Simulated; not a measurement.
The gradient vanishes at this geometry of GaF(OH)2 (point group C2v).

```xyz
6

Ga     0.0816     0.0000    -0.0028
F      1.8450     0.0000    -0.0618
O     -0.7792     1.5493     0.0261
H     -0.1841     2.3071     0.0061
O     -0.7792    -1.5493     0.0261
H     -0.1841    -2.3071     0.0061
```
Charge 0, spin multiplicity 1.

A frequency calculation with B3LYP (VWN5)/def2-TZVP, restricted follows. What does it show?

Minimum. Harmonic wavenumbers (cm⁻¹): 170, 177, 197, 318, 361, 642 (the lowest ones).
